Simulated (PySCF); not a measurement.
Compound: C₅H₉NSe.
Cartesian coordinates in Å at the GFN2-xTB level; atoms count from 1:
```xyz
16
C5H9NSe angstrom
N     -2.468    0.563    0.784
C     -1.880   -0.421   -0.110
C     -0.406   -0.179   -0.103
C      0.615   -0.987   -0.353
C      1.999   -0.422   -0.206
C      1.912    1.104   -0.202
Se     0.083    1.601    0.380
H     -3.472    0.635    0.662
H     -2.282    0.319    1.752
H     -2.266   -0.235   -1.118
H     -2.103   -1.468    0.153
H      0.496   -2.027   -0.616
H      2.431   -0.787    0.732
H      2.648   -0.761   -1.017
H      2.042    1.508   -1.208
H      2.642    1.567    0.458
```

Four sets of settings were typed for PySCF runs (density fitting) on one GFN2-xTB geometry. Runs with no stated cap are allowed at least 80 cycles.

Question: One run ended without self-consistency. Which?
A. PBE0/6-311G**
B. PBE0/pcSseg-1, DIIS off, at most 50 cycles
C. KT3/pcseg-1
D. PBE0/def2-SVPD

Answer: B. The energy swings between two values 340 Eh apart, cycle after cycle, with a gradient of 3.8e+01 at cycle 50; DIIS was off. Go back to DIIS. Its energy and orbitals aren't self-consistent and shouldn't be used.

The end of its output:
```
cycle  42  E = -2310.2283709389  dE = -3.400e+02  |g| = 3.779e+01  |ddm| = 7.766e+01
cycle  43  E = -1970.2499253653  dE =  3.400e+02  |g| = 3.347e+01  |ddm| = 7.766e+01
cycle  44  E = -2310.2283709389  dE = -3.400e+02  |g| = 3.779e+01  |ddm| = 7.766e+01
cycle  45  E = -1970.2499253653  dE =  3.400e+02  |g| = 3.347e+01  |ddm| = 7.766e+01
cycle  46  E = -2310.2283709389  dE = -3.400e+02  |g| = 3.779e+01  |ddm| = 7.766e+01
cycle  47  E = -1970.2499253653  dE =  3.400e+02  |g| = 3.347e+01  |ddm| = 7.766e+01
cycle  48  E = -2310.2283709389  dE = -3.400e+02  |g| = 3.779e+01  |ddm| = 7.766e+01
cycle  49  E = -1970.2499253653  dE =  3.400e+02  |g| = 3.347e+01  |ddm| = 7.766e+01
cycle  50  E = -2310.2283709389  dE = -3.400e+02  |g| = 3.779e+01  |ddm| = 7.766e+01
SCF not converged, last energy = -2310.2283709389
```

The others met their thresholds:

```tsv
settings	basis functions	SCF cycles	E (Eh)	HOMO (eV)	LUMO (eV)	dipole (D)
PBE0/6-311G**	206	12	-2651.6698	-5.32	0.52	2.15
KT3/pcseg-1	156	13	-2664.6859	-4.39	-0.50	1.93
PBE0/def2-SVPD	233	12	-2651.1927	-5.42	0.25	2.06
```

Cycle counts include a coarse-grid stage where the run had one. All basis functions are spherical, in the Pople sets too. KT3 was designed for NMR shieldings or shifts; total energies of different functionals aren't comparable.

Time and hardware: 4 timed runs behind this (inputs of 16 atoms; 1 unconverged or failed) lasted 31 to 49 s of wall time each, on one thread of Arm Neoverse V1. Among them: PBE0/6-311G** NMR shielding, 31 s; TDDFT KT3/pcseg-1, 33 s; TDDFT PBE0/def2-SVPD, 49 s. The times give a sense of scale, and aren't a controlled comparison. The hosts were shared with other jobs.
